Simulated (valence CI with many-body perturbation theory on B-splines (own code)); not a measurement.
**From CI to CI+MBPT in Fm95+**

Computed by configuration interaction combined with many-body perturbation theory (CI+MBPT): three valence electrons over a frozen Dirac-Fock core [He], a basis of 11 s, 11 p, 9 d, 7 f, 5 g, 2 h, 1 i functions for each j, with the one-electron correlation potential Σ1 (screened to all orders), the two-electron term Σ2, the three-electron term Σ3, Breit, model QED; selected single and double excitations, second order for the rest (own B-spline code, finite nucleus).

No measured spectrum was set against this ion. As an estimate, large intervals hold to a few tenths of a per cent, small ones and those within an open d or f shell to about a per cent.

Each rung adds one term. CI alone is the Dirac-Coulomb CI over the frozen core; QED comes last and gives the full result, which names the levels. Energies are above (2s^2 2p1/2) J=1/2 on the same rung, in Ry.

Levels are named by their leading jj configuration (3d3/2^4 stands for four electrons in 3d with j = 3/2), which in mixed levels can hold well under half, so a name can repeat and another be missing. Letters in brackets count levels of one name in rising energy.

```tsv
Level	CI alone
(2s 2p1/2^2) J=1/2	34.0
(2s^2 2p3/2) J=3/2	462.0
(2s 2p1/2 2p3/2) J=3/2 [a]	486.2
(2s 2p1/2 2p3/2) J=5/2	491.5
(2s 2p1/2 2p3/2) J=3/2 [b]	499.2
(2s 2p1/2 2p3/2) J=1/2	498.4
(2p1/2^2 2p3/2) J=3/2	533.3
(2s 2p3/2^2) J=5/2	950.9
(2s 2p3/2^2) J=1/2	961.3
(2s 2p3/2^2) J=3/2	962.6
(2p1/2 2p3/2^2) J=3/2	989.6
(2p1/2 2p3/2^2) J=5/2	992.8
(2p1/2 2p3/2^2) J=1/2	997.3
(2p3/2^3) J=3/2	1457.0
(2s^2 3s) J=1/2	1655.9
(2s^2 3p1/2) J=1/2	1666.7
```

Task: What do these energies become with core correlation, Breit and QED?

Result: (2s 2p1/2^2) J=1/2 34.6 (+0.61); (2s^2 2p3/2) J=3/2 456.6 (-5.33); (2s 2p1/2 2p3/2) J=3/2 [a] 480.9 (-5.29); (2s 2p1/2 2p3/2) J=5/2 484.0 (-7.57); (2s 2p1/2 2p3/2) J=3/2 [b] 492.9 (-6.28); (2s 2p1/2 2p3/2) J=1/2 493.1 (-5.25); (2p1/2^2 2p3/2) J=3/2 528.0 (-5.25); (2s 2p3/2^2) J=5/2 939.1 (-11.82); (2s 2p3/2^2) J=1/2 951.7 (-9.66); (2s 2p3/2^2) J=3/2 951.7 (-10.88); (2p1/2 2p3/2^2) J=3/2 978.6 (-10.99); (2p1/2 2p3/2^2) J=5/2 979.9 (-12.93); (2p1/2 2p3/2^2) J=1/2 986.9 (-10.37); (2p3/2^3) J=3/2 1440.9 (-16.13); (2s^2 3s) J=1/2 1650.0 (-5.86); (2s^2 3p1/2) J=1/2 1660.8 (-5.99).

Task: How does the ionisation energy move along the ladder, and which term matters most?

Result: CI alone 39214, + Σ1 39215, + Σ2 39214, + Σ3 39214, + Breit 39112, + QED 39101 eV. The largest step is Breit, -103 eV. NIST lists 39100 ± 400 eV (theoretical).

Cost: the run behind this took 2.3 min of wall time on one thread of Arm Neoverse V1. The host was shared with other jobs.
